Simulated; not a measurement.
Reactions of `F[SiH2]O[SiH](F)F`.

Computed with an electronic-structure code on PBE0-D4/def2-TZVP structures; ΔE is electronic, products minus reactants. CCSD(T)/CBS is the MP2 limit (def2-TZVPP, def2-QZVPP) plus CCSD(T) − MP2 in def2-TZVPP, frozen cores. This one scheme is used for every species. Functionals use def2-TZVPP. For Ga, Ge, Se outer-core shells are correlated without core-valence functions, which leaves a few kJ/mol of doubt a bond. Scalar relativity is left out up to krypton. Each species was taken in one conformer, which may not be the lowest.

```
                                                                    reaction  PBE0-D4 (eV)  B2PLYP (eV)  r2SCAN-D4 (eV)  CCSD(T)/CBS(def2) (eV)
      `F[SiH2]O[SiH](F)F` + `[SH][GeH3]` → `F[SiH](F)[S][GeH3]` + `O[SiH2]F`          0.57         0.73            0.63                    0.68
                  `F[SiH2]O[SiH](F)F` + H₂Se → `F[SiH2][SeH]` + `O[SiH](F)F`          0.51         0.66            0.59                    0.62
`F[SiH2]O[SiH](F)F` + `B[CH2][GaH2]` → `B[CH]([GaH2])[SiH2]F` + `O[SiH](F)F`          0.94         1.10            1.01                    1.00
                      `F[SiH2]O[SiH](F)F` + HCl → `F[SiH2]Cl` + `O[SiH](F)F`          0.16         0.24            0.19                    0.25
                       `F[SiH2]O[SiH](F)F` + CH₄ → `C[SiH](F)F` + `O[SiH2]F`          1.26         1.37            1.33                    1.36
           `F[SiH2]O[SiH](F)F` + `O[SiH3]` → `F[SiH](F)O[SiH3]` + `O[SiH2]F`         -0.05        -0.05           -0.05                   -0.05
                       `F[SiH2]O[SiH](F)F` + H–F → `F[SiH](F)F` + `O[SiH2]F`         -0.21        -0.27           -0.27                   -0.19
                 `F[SiH2]O[SiH](F)F` + `BNC` → `BN(C)[SiH2]F` + `O[SiH](F)F`          0.73         0.80            0.77                    0.75
                         `F[SiH2]O[SiH](F)F` + H₂ → `F[SiH](F)O[SiH3]` + H–F          1.29         1.39            1.44                    1.37
         `F[SiH2]O[SiH](F)F` + `B[SiH2]N` → `B[SiH2]N[SiH2]F` + `O[SiH](F)F`          0.45         0.58            0.47                    0.52
```

Largest T1 diagnostic: 0.013, for `B[CH]([GaH2])[SiH2]F`.

Wall times of runs on species here (2 to 12 atoms): PBE0-D4/def2-TZVPP single point (22 runs), 0.05 to 5 s each; r2SCAN-D4/def2-TZVPP single point (22 runs), 0.2 to 8 s each; MP2/def2-QZVPP single point (16 runs), 4.3 to 36 s each; PBE0-D4/def2-TZVP vibrational analysis (19 runs), 0.15 s to 2.9 min each. They ran on 2 to 4 threads of various AMD EPYC, Arm Neoverse and Intel Xeon processors (where recorded). Some hosts were shared with other jobs. The program was a development build.
